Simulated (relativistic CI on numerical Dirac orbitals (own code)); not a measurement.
Sensitivity of the levels of Rg45+ to α and to the nuclear radius

Calculated at this level of theory: Dirac-Coulomb-Breit CI, separate exchange-only KLI orbitals for each configuration, derivatives by finite differences, unscaled Slater integrals, QED left out (own radial code, finite nucleus).

CI space (outside the closed core [Kr] 4d10 4f14): 5s²5p⁴, 5s²5p³5d, 5s5p⁵, 5s²5p²5d², 5p⁶, 5s²5p³5f, 5s5p⁴5d, 5s²5p²5f². Levels of other configurations are missing.

With x = (α/α₀)² − 1 an excitation energy changes as ω = ω₀ + qx; K = 2q/ω₀ is the relative enhancement. Terms are leading LS components, so labels can repeat. The field-shift factor is F = δν/δ⟨r²⟩ for the transition from the lowest level.

Lowest level 5s²5p⁴ ³P2.

| Level | ω₀ (cm⁻¹) | q (cm⁻¹) | K | F (GHz/fm²) |
| --- | --- | --- | --- | --- |
| 5s²5p⁴ ¹S0 | 64535 | 1883 | 0.0584 | 14.1 |
| 5s²5p³5d ³D°2 | 1344884 | 78060 | 0.116 | 307 |
| 5s²5p³5d ³P°0 | 1364718 | 77870 | 0.114 | 316 |
| 5s²5p³5d ³D°1 | 1374241 | 86060 | 0.125 | 253 |
| 5s²5p³5d ³F°3 | 1374992 | 80630 | 0.117 | 321 |
| 5s²5p³5d ³F°4 | 1686614 | 418900 | 0.497 | 435 |
| 5s²5p³5d ³D°2 | 1726031 | 439700 | 0.509 | 286 |
| 5s²5p³5d ³D°3 | 1805868 | 430600 | 0.477 | 407 |
| 5s²5p³5d ³D°1 | 1830500 | 433400 | 0.474 | 384 |
| 5s²5p⁴ ³P1 | 1993146 | 3.486e+06 | 3.5 | -6490 |
| 5s²5p⁴ ¹D2 | 2021909 | 3.474e+06 | 3.44 | -6470 |
| 5s²5p²5d² ³F2 | 2694050 | 181700 | 0.135 | 486 |
| 5s²5p²5d² ³P0 | 2756400 | 186400 | 0.135 | 483 |
| 5s5p⁵ ³P°2 | 2941899 | 3.696e+06 | 2.51 | -28600 |
| 5s5p⁵ ¹P°1 | 3036492 | 3.676e+06 | 2.42 | -27400 |
| 5s²5p²5d² ³F3 | 3069036 | 534700 | 0.348 | 562 |
| 5s²5p²5d² ¹G4 | 3093668 | 518600 | 0.335 | 583 |
| 5s²5p²5d² ³P2 | 3096820 | 534900 | 0.345 | 561 |
| 5s²5p²5d² ³P1 | 3112069 | 540400 | 0.347 | 535 |
| 5s²5p³5d ³F°2 | 3311762 | 3.572e+06 | 2.16 | -6190 |
| 5s²5p³5d ⁵D°1 | 3312828 | 3.576e+06 | 2.16 | -6510 |
| 5s²5p³5d ⁵D°0 | 3320533 | 3.582e+06 | 2.16 | -6240 |
| 5s²5p³5d ³G°3 | 3340376 | 3.571e+06 | 2.14 | -6170 |

At this charge energies of transitions that change n are usually good to better than 1 %, and those within a shell (Δn = 0) to a few per cent.
